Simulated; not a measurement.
Reactions of C₂H₇InOS (`CS[CH](O)[InH2]`).

Calculated with an electronic-structure code (gas phase, PBE0-D4/def2-TZVP geometries, no zero-point term in ΔE). CCSD(T)/CBS adds triple-zeta CCSD(T) − MP2 to the extrapolated MP2 energy (def2 sets, frozen cores). This one scheme is used for every species. def2 core potentials past Kr. For Ge, In outer-core shells are correlated without core-valence functions, which leaves a few kJ/mol of doubt a bond. Scalar relativity is left out up to krypton. Each species was taken in one conformer, which may not be the lowest. Close contacts that the SMILES don't draw, and that count in the energies: In···S 2.82 Å in `CS[CH](O)[InH2]`.

| reaction | CCSD(T)/CBS(def2) (eV) |
| --- | --- |
| `CS[CH](O)[InH2]` + H–F → `[F][InH2]` + `CSCO` | ? |
| `CS[CH](O)[InH2]` + `FC[SiH3]` → `F[CH2][InH2]` + `CSC(O)[SiH3]` | 0.22 |
| `CS[CH](O)[InH2]` + `CCO[SiH3]` → `CC[O][InH2]` + `CSC(O)[SiH3]` | 0.55 |
| `CS[CH](O)[InH2]` + H₂ → `CSCO` + `[InH3]` | -0.39 |
| `CS[CH](O)[InH2]` + `C[NH][GeH3]` → `C[N]([GeH3])[InH2]` + `CSCO` | ? |
| `CS[CH](O)[InH2]` + `[SiH3]N[SiH3]` → `[SiH3][N]([SiH3])[InH2]` + `CSCO` | -0.77 |

(1) Fill in the missing values. (Best estimate.)

Largest T1 diagnostic: 0.016, for `[F][InH2]`.

Answers

(1) The program gave: `CS[CH](O)[InH2]` + H–F → `[F][InH2]` + `CSCO`: -1.04 eV; `CS[CH](O)[InH2]` + `C[NH][GeH3]` → `C[N]([GeH3])[InH2]` + `CSCO`: -0.67 eV.

Wall-clock times of runs on species here: PBE0-D4/def2-TZVP vibrational analysis (13 runs), 0.15 s to 5.3 min each. They ran on 2 to 4 threads of various AMD EPYC, Arm Neoverse and Intel Xeon processors (where recorded), plus one NVIDIA H100 GPU for one of the runs. Some shared hosts and GPUs; development build.
